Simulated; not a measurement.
Values are calculated unless marked as measured or tabulated.
All-electron atom: Md4+ in [Hg] 5f11 6p5 7s1 (not the ground configuration). Level of theory: scalar-relativistic Kohn-Sham, MS2 meta-GGA, spin-polarised, spherical densities, finite nucleus; open shells are filled with parallel spins first (spin-orbit coupling, left out, can overturn this in heavy ions); meta-GGA in the generalised Kohn-Sham scheme; Fermi nuclear charge, rms radius 5.89 fm (estimated from 0.836 A^(1/3) + 0.57 fm) (a radial shooting solver on a logarithmic mesh with Libxc functionals).

Normalised radial functions P(r) = r R(r), r in bohr:

```
   r/bohr * 6s up, o 5f down (the largest magnitude, 1.12, reaches the edge; | marks zero, & curves that meet)
 0.000678                             o *
0.0007893                             o *
0.0009189                             o *
  0.00107                             o *
 0.001255                             o  *
 0.001461                             o  *
 0.001701                             o  *
 0.001981                             o  *
 0.002324                             o  *
 0.002706                             o   *
  0.00315                             o   *
 0.003667                             o   *
 0.004304                             o   *
  0.00501                             o   *
 0.005832                             o  *
  0.00679                             o  *
 0.007968                             o  *
 0.009276                             o *
   0.0108                             o*
  0.01257                             &
  0.01475                            *o
  0.01717                           * o
  0.01999                          *  o
  0.02328                        *    o
  0.02731                        *    o
   0.0318                        *    o
  0.03702                        *    |o
   0.0431                         *   |o
  0.05057                            *|o
  0.05888                             | &
  0.06854                             |  o*
  0.07979                             |   o  *
  0.09364                             |     o *
    0.109                             |     * o
   0.1269                             |  *      o
   0.1477                           * |           o
   0.1734                      *      |             o
   0.2018                   *         |             o
    0.235                   *         |            o
   0.2735                        *    |         o
    0.321                             |  * o
   0.3737                            o|         *
    0.435                    o        |              *
   0.5065             o               |             *
   0.5943       o                     |     *
   0.6919    o                   *    |
   0.8055   o         *               |
   0.9377    o*                       |
      1.1  *    o                     |
    1.281    *      o                 |
    1.491         *     o             |
    1.736               *   o         |
    2.037                     * o     |
    2.372                         &   |
    2.761                           & |
    3.215                            &|
    3.772                             &
    4.392                             &
    5.112                             &
    5.952                             &
    6.984                             &
    8.131                             &
```

6s up: eigenvalue -113.38 eV, 5 radial nodes at r = 0.0128, 0.0542, 0.140, 0.305, 0.649 bohr, <r> = 1.20 bohr, 90 % of the charge inside 1.69 bohr. 5f down: eigenvalue -56.309 eV, 1 radial node at r = 0.362 bohr, <r> = 0.988 bohr, 90 % of the charge inside 1.54 bohr.

Run time: the run behind this took 0.59 s (wall time) on one thread (processor not recorded).
